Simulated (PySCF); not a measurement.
**A rate constant, worked out**

An elementary step of CH6BClO, closed shell (BH₂Cl ([BH2][Cl]) + CH₄O ([CH3][OH]) → CH₅BO ([BH2][O][CH3]) + HCl; B–Cl, H–O broken or loosened, B–O, Cl–H formed or tightened). The start structure is the complex of the reactants, bound by 0.81 eV, and the electronic barrier above it is 0.931 eV by CCSD(T) at an estimated basis limit (MP2 extrapolated from triple and quadruple zeta, plus CCSD(T) − MP2 in triple zeta). Computed with PySCF 2.14 with density fitting (its default auxiliary sets; JK sets also for MP2 and CCSD(T)) (basis: def2-TZVPP and def2-QZVPP); correlated methods freeze the cores. Extrapolation: Hartree–Fock as exp(−7.88 √X), correlation as X^−2.97. Harmonic wavenumbers (analytic Hessian with the translational sum rule) at PBE0-D4/def2-TZVP (PySCF 2.14 with density fitting (its default auxiliary sets; JK sets also for MP2 and CCSD(T))), in cm⁻¹:

Start: 96, 163, 249, 358, 562, 620, 724, 854, 933, 1024, 1130, 1151, 1188, 1190, 1385, 1461, 1478, 1504, 2544, 2621, 3082, 3177, 3202, 3791.

Saddle: 971i, 115, 147, 322, 366, 496, 638, 901, 966, 1003, 1056, 1137, 1199, 1217, 1237, 1482, 1486, 1492, 1506, 2606, 2724, 3056, 3142, 3165.

Problem. Work out the transition-state-theory rate constant at 900 K from these numbers alone (harmonic vibrations; rotation, path degeneracy and anharmonicity left out), and the Wigner tunnelling factor. Use 1 cm⁻¹ = 1.2398 × 10⁻⁴ eV and k_B = 8.617 × 10⁻⁵ eV/K.

Solution. Zero-point energies, half the sums: start 34487/2 cm⁻¹ = 2.1379 eV; saddle, real modes only, 31459/2 cm⁻¹ = 1.9502 eV.
Barrier with zero-point energy: 0.931 + 1.9502 − 2.1379 = 0.7433 eV.
k_BT = 0.07756 eV, so the barrier is 9.58 k_BT.
Vibrational partition functions from the zero-point level, ln q = −Σ ln(1 − exp(−hν/k_BT)): start 8.638, saddle 8.137.
k = (k_BT/h) exp(ln q‡ − ln q) exp(−E0/k_BT), with log₁₀(k_BT/h in s⁻¹) = 13.27: log₁₀ k = 13.27 + (-0.501 − 9.58)/2.3026 = 8.89, so k ≈ 8 × 10^(8) s⁻¹.
Wigner factor: 1 + (hν‡/k_BT)²/24 = 1 + (1.55)²/24 = 1.10. A change of 1 kcal/mol (0.043 eV) in the barrier would change k by a factor of 1.7 at this temperature.

The T1 diagnostic stays at or below 0.013.

The step is the kind of ligand exchange by which a precursor binds to a hydroxyl group, or is hydrolysed, in atomic layer deposition of oxides.

Labels in which every atom is bracketed show which atoms are joined, not bond orders.

For scale, one of the runs: CCSD(T)/def2-TZVPP, 219 basis functions, launched by `OMP_NUM_THREADS=4 python run.py`. Hardware: 4 CPU threads of an Arm Neoverse V1, shared host. Wall time 10 min; peak host memory 3.5 GiB.
